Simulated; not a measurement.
Saddle point of C2H9NSi, closed shell (C₂H₉NSi (CC[SiH2]N) → SiNH₃ ([NH][SiH2]) + C₂H₆ (CC); bonds formed: C2–H5; bonds broken: Si1–C2, N4–H5), PBE0-D4/def2-TZVP structure:

Si1  (-1.244, 0.266, 0.773)
C2  (0.647, -0.457, 0.200)
C3  (0.913, -0.587, -1.290)
N4  (-0.746, 1.811, 0.644)
H5  (0.326, 0.785, 0.445)
H6  (-1.497, -0.453, 2.062)
H7  (-2.034, -0.463, -0.267)
H8  (1.561, -0.356, 0.795)
H9  (0.195, -1.377, 0.612)
H10  (-0.018, -0.725, -1.843)
H11  (1.565, -1.435, -1.512)
H12  (1.390, 0.316, -1.675)
H13  (-1.057, 2.673, 1.058)
(Å)

Energies are electronic, without zero-point energy. Barriers and step energies count from the start structure reached by relaxing down the imaginary mode; all methods use the PBE0-D4 structures, on which another method's saddle can fall below an end. Computed with an electronic-structure code (basis: def2-TZVPP, with def2-QZVPP for the basis limit); correlated methods freeze the cores. B3LYP uses VWN-RPA correlation. Extrapolation: Hartree–Fock as exp(−7.88 √X), correlation as X^−2.97.

```csv
method,barrier (eV),step energy (eV)
SPW92,3.068,2.268
PBE-D4,?,2.003
BLYP-D4,3.359,1.815
r2SCAN-D4,3.406,2.139
B97M-V,3.537,2.092
PBE0-D4,3.475,2.242
B3LYP-D4,?,2.034
r2SCAN0-D4,3.573,2.306
BHLYP-D4,3.834,2.278
CAM-B3LYP-D4,3.645,2.180
wB97X-V,3.654,2.266
wB97M-V,3.583,2.186
B2PLYP,3.578,2.036
PBE-QIDH,3.609,2.318
RPA on PBE,3.593,1.967
HF,?,2.342
MP2,3.535,2.129
CCSD,3.756,2.172
CCSD(T),3.628,2.097
```

Problem. Fill in the withheld barriers. (Judge from chemistry; the value comes from the calculation.)

Solution. By the calculation: PBE-D4 3.229; HF 4.287; B3LYP-D4 3.550 eV. Each is the energy of the saddle less that of the start structure, by the same method.

For comparison, the barrier by CCSD(T) at an estimated basis limit (MP2 extrapolated from triple and quadruple zeta, plus CCSD(T) − MP2 in triple zeta) is 3.581 eV.

T1 diagnostic: at most 0.016.

Labels in which every atom is bracketed show which atoms are joined, not bond orders.

For scale, one of the runs: CCSD(T)/def2-TZVPP, 261 basis functions, launched by `dft run in.yaml --threads 4 --pin off --events-out ev --progress --plain --max-ram 9574MiB`. Hardware: 4 CPU threads of an Arm Neoverse V2, shared host. Wall time 120 s; peak host memory 6.2 GiB.
